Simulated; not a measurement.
Rf, configuration [Rn] 5f14 6d2 7s2.

Method: scalar-relativistic Kohn-Sham, PBE, spin-polarised, spherical densities, finite nucleus; open shells are filled with parallel spins first (spin-orbit coupling, left out, can overturn this in heavy ions); Fermi nuclear charge, rms radius 5.95 fm (estimated from 0.836 A^(1/3) + 0.57 fm); hard spherical wall at 7 bohr; computed with a radial shooting solver on a logarithmic mesh with Libxc functionals.

Energy parts (hartree):
total: -38460.8826
kinetic: 48102.7058
electron-nucleus: -100007.5801
Hartree: 14036.6476
exchange-correlation: -592.6559

Orbitals (lengths in bohr, moments of r in powers of bohr; <r^-3> diverges for s and p1/2):
orbital  occ.  eigenvalue (hartree)       <r^4>      <r>  <r^-3>
1s up       1             -5793.316   9.865e-08  0.01124       -
1s down     1             -5793.316   9.865e-08  0.01124       -
2s up       1             -1138.420  0.00001262  0.04712       -
2s down     1             -1138.419  0.00001262  0.04712       -
2p up       3             -897.0839  0.00001338  0.04576   81660
2p down     3             -897.0831  0.00001338  0.04576   81660
3s up       1             -298.2935   0.0004447   0.1222       -
3s down     1             -298.2934   0.0004447   0.1222       -
3p up       3             -233.0714   0.0005948   0.1295   20810
3p down     3             -233.0714   0.0005948   0.1295   20810
3d up       5             -186.9893   0.0004697   0.1187    2028
3d down     5             -186.9888   0.0004697   0.1187    2028
4s up       1             -81.25465    0.008482   0.2615       -
4s down     1             -81.25405    0.008482   0.2615       -
4p up       3             -60.06859     0.01274   0.2876    5831
4p down     3             -60.06805     0.01274   0.2876    5831
4d up       5             -42.50283     0.01556   0.2969   529.8
4d down     5             -42.50216     0.01556   0.2969   529.8
4f up       7             -25.20596     0.01512   0.2850   123.3
4f down     7             -25.20539     0.01512   0.2850   123.3
5s up       1             -19.20197      0.1324   0.5253       -
5s down     1             -19.20055      0.1324   0.5253       -
5p up       3             -12.32440      0.2309   0.5997    1557
5p down     3             -12.32337      0.2309   0.5998    1557
5d up       5              -6.18791      0.4315   0.6881   120.4
5d down     5              -6.18701      0.4309   0.6880   120.4
5f up       7              -0.60459       2.412   0.9451   16.27
5f down     7              -0.59846       2.312   0.9396   16.39
6s up       1              -2.79818       3.070    1.143       -
6s down     1              -2.78739       3.029    1.140       -
6p up       3              -1.19922       9.005    1.466   236.7
6p down     3              -1.17502       8.784    1.458   240.8
6d up       2              -0.06108       108.7    2.627   5.944
6d down     0              -0.02329       115.9    2.659   5.935
6f up       0               0.31677       494.2    4.396  0.2323
6f down     0               0.33982       510.8    4.445  0.2019
7s up       1              -0.20059       165.8    3.131       -
7s down     1              -0.16366       175.1    3.172       -
7p up       0               0.01394       342.6    3.900   24.06
7p down     0               0.04133       356.5    3.949   22.31
7d up       0               0.29589       520.5    4.157   4.069
7d down     0               0.31705       522.9    4.146   4.206

The highest occupied level is 6d up at -1.662 eV. The density falls to 0.001 e/bohr^3 at r = 4.89 bohr.

Cost: the run behind this took 0.4 s on one thread (processor not recorded).
